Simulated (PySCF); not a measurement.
Species: C₆H₉ClO₂.
InChI=1S/C6H9ClO2/c1-3-5(9-2)4-6(7)8/h4H,3H2,1-2H3/b5-4-

Torsions of this conformer, `[CH3:1][CH2:2]/[C:3](=[CH:4]/[C:5](=[O:6])[Cl:7])[O:8][CH3:9]`: C1–C2–C3–C4 0°, C3–C4–C5–O6 0°, C2–C3–O8–C9 1°.

The closed-shell ground state was solved at several levels (PySCF, density fitting, gas phase, non-relativistic). One conformer (not necessarily the lowest) at the PBE0-D3(BJ)/def2-SVP geometry, without solvent, vibrations or thermal averaging.

```json
{"level": "PBE0/pcSseg-1", "basis functions": "205", "HOMO (eV)": "-7.22", "LUMO (eV)": "-1.39", "gap (eV)": "5.83", "dipole (D)": "7.18"}
{"level": "PBE0/def2-SVPD", "basis functions": "265", "HOMO (eV)": "-7.27", "LUMO (eV)": "-1.51", "gap (eV)": "5.76", "dipole (D)": "7.04"}
```

What might B3LYP/pcSseg-1 (205 basis functions) give for the same quantities?

HOMO -6.99 eV, LUMO -1.57 eV, gap 5.42 eV, dipole 7.09 D.

Over all these levels, which gives the widest orbital gap and which the narrowest?

PBE0/pcSseg-1 (global hybrid, 25 % exact exchange) has the widest, 5.83 eV, and B3LYP/pcSseg-1 (global hybrid, 20 % exact exchange) the narrowest, 5.42 eV. The two share the basis. From the narrowest to the widest the HOMO moves by -0.23 eV and the LUMO by +0.18 eV.

How far do the dipole and the HOMO energy spread over the levels?

The dipole runs from 7.04 to 7.18 D (mean 7.10 D) and the HOMO from -7.27 to -6.99 eV.

Wall times with 18 atoms in the input: B3LYP/pcSseg-1 NMR shielding, 29 s; PBE0/pcSseg-1 NMR shielding, 38 s; TDDFT PBE0/def2-SVPD, 4.8 min. They ran on one thread of Arm Neoverse V2. This isn't a like-for-like benchmark. The hosts were shared with other jobs, which can slow a run.
